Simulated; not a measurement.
`[OH][Zn][SH]` + `BC` → `C[BH][Zn][OH]` + H₂S  (formal exchange of groups at a Zn–S bond)

Calculated with an electronic-structure code (gas phase, PBE0-D4/def2-TZVP geometries, no zero-point term in ΔE). CCSD(T)/CBS is the MP2 limit (def2-TZVPP, def2-QZVPP) plus CCSD(T) − MP2 in def2-TZVPP, frozen cores. This one scheme is used for every species. Scalar relativity is left out up to krypton. One conformer a species, not always the lowest.

```csv
species,SCS-MP2/def2-QZVPP energy (Eh)
`[OH][Zn][SH]`,-2252.45868
`BC`,-65.79142
`C[BH][Zn][OH]`,-1919.27618
H₂S,-398.93269
```

(1) Work out ΔE.

Largest T1 diagnostic among the species: 0.016.

Results:

(1) ΔE = (-1919.27618) + (-398.93269) − (-2252.45868) − (-65.79142) = 0.04123 Eh = +108.2 kJ/mol. CCSD(T)/CBS gives +104.6 kJ/mol.

From PBE to PBE0 (25 % exact exchange), in def2-TZVPP and without D4, ΔE moves by +10.8 kJ/mol. At CCSD(T), def2-SVP lies −13.4 kJ/mol from the extrapolated value and def2-TZVPP −5.5 kJ/mol.

Wall times of runs on species here: PBE0-D4/def2-TZVP vibrational analysis (4 runs), 2.9 to 66 s each. They ran on 2 to 4 threads of AMD EPYC 7R13 or Intel Xeon Platinum 8488C (where recorded). Some shared hosts; development build.
